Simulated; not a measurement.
BeMe(OMe) (C₂H₆BeO). Total charge 0; singlet. Geometry r2SCAN-D4/def2-TZVP, basis def2-TZVP.

```xyz
10

Be    0.482    0.201    0.219
C     1.921    0.795    0.870
H     2.160    1.795    0.496
H     2.776    0.155    0.630
H     1.879    0.868    1.962
O    -0.702   -0.289   -0.317
C    -1.880   -0.778   -0.852
H    -2.216   -0.154   -1.688
H    -2.675   -0.792   -0.097
H    -1.745   -1.800   -1.223
```

| run | HOMO (eV) | LUMO (eV) |
| --- | --- | --- |
| A | -11.63 | 1.56 |
| B | -8.24 | 0.09 |
| C | -9.60 | 0.47 |
| D | -7.00 | 0.11 |
| E | -10.73 | 1.39 |
| F | -8.02 | -0.16 |

B3LYP takes the VWN-RPA correlation.

The runs used B3LYP, BHLYP, HF, PBE0, r2SCAN, ωB97X-V. Estimate which is which.

A HF (100 % exact exchange); B PBE0 (25 % exact exchange); C BHLYP (50 % exact exchange); D r2SCAN (0 % exact exchange); E ωB97X-V (range-separated); F B3LYP (20 % exact exchange). Exact exchange lowers occupied and raises empty levels; among semilocal functionals meta-GGAs tend to open the gap a little, and such runs are hard to tell apart. The gap grows from 7.11 eV (r2SCAN) to 13.19 eV (HF).

Cost: 6 timed runs behind this (inputs of 10 atoms) took 0.6 to 4.6 s of wall time each (median 2.4 s), on 4 threads of Arm Neoverse V1. Of these: r2SCAN-D4/def2-TZVP single point, 2.4 s; wB97X-V/def2-TZVP single point, 4.6 s. This isn't a like-for-like benchmark. The hosts were shared, so the times are rough. The program was a development build.
